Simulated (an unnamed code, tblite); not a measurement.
Species of one formula, C₂H₇Bi (singlet), each relaxed with PBE-D4/def2-SVP in the unnamed code.

In the def2 sets Bi takes a core potential; there is no spin–orbit coupling. The xTB rows come from tblite. LC-ωPBE has ω = 0.4 bohr⁻¹. Correlated methods freeze 6 core orbitals; core or outer-core shells of Bi are correlated, in sets that lack core-valence functions.

Other spin states weren't relaxed.

A: BiMe2H (C₂H₇Bi)

```xyz
10

Bi    0.938   -0.717   -0.802
C     1.046    1.265    0.367
C    -1.092   -1.272    0.136
H     1.309    1.037    1.418
H     0.064    1.772    0.324
H     1.826    1.912   -0.078
H    -1.566   -2.072   -0.463
H    -1.744   -0.379    0.157
H    -0.914   -1.635    1.166
H     0.133    0.090   -2.227
```

B: BiH2Et (C2H7Bi)

Cartesian coordinates in Å:
```
Bi -0.3162 1.6284 1.1466
C 0.6104 -0.1339 -0.0525
C -0.3501 -1.3094 -0.1769
H 0.8925 2.8191 0.4856
H -1.4560 2.0210 -0.2200
H 1.5346 -0.4060 0.4971
H 0.9059 0.2767 -1.0366
H 0.1169 -2.1578 -0.7244
H -0.6663 -1.7028 0.8127
H -1.2716 -1.0354 -0.7317
```

Q: Estimate their order by electronic energy at CCSD(T)/def2-TZVP, counted from the lowest.

A: A (0.00) < B (0.27), in eV.

Q: Do the other levels pick the same lowest one?

A: Not GFN1-xTB, GFN2-xTB. Energies above each level's lowest (eV):

| level | A | B |
| --- | --- | --- |
| GFN1-xTB | 0.18 | 0.00 |
| GFN2-xTB | 0.20 | 0.00 |
| HF/def2-TZVP | 0.00 | 0.19 |
| PBE-D4/def2-SVP | 0.00 | 0.12 |
| PBE-D4/def2-TZVP | 0.00 | 0.24 |
| r2SCAN-D4/def2-TZVP | 0.00 | 0.25 |
| PBE0-D4/def2-SVP | 0.00 | 0.11 |
| PBE0-D4/def2-TZVP | 0.00 | 0.21 |
| r2SCAN0-D4/def2-TZVP | 0.00 | 0.22 |
| CAM-B3LYP-D4/def2-TZVP | 0.00 | 0.21 |
| LC-ωPBE/def2-TZVP | 0.00 | 0.20 |
| RPA@PBE/def2-TZVP | 0.00 | 0.27 |
| MP2/def2-TZVP | 0.00 | 0.33 |
| CCSD/def2-TZVP | 0.00 | 0.26 |
| CCSD(T)/def2-TZVP | 0.00 | 0.27 |
Point groups (tolerance 0.1 Å): A Cs, B not assigned. From def2-SVP to def2-TZVP the PBE0 values move by up to 0.11 eV, so results in the small set are rough.

Cost (inputs of 10 atoms), wall time on Intel Xeon Platinum 8559C: PBE-D4/def2-TZVP single point in the unnamed code (2 runs), 1.4 to 1.5 s each on 2 threads; CAM-B3LYP-D4/def2-TZVP single point in the unnamed code (2 runs), 1.6 to 1.8 s each on 2 threads; CCSD(T)/def2-TZVP single point in the unnamed code (2 runs), 20 to 21 s each on 2 threads. Each time covers all that its run computed. The hosts were shared, so the times are rough. The unnamed code was a development build.
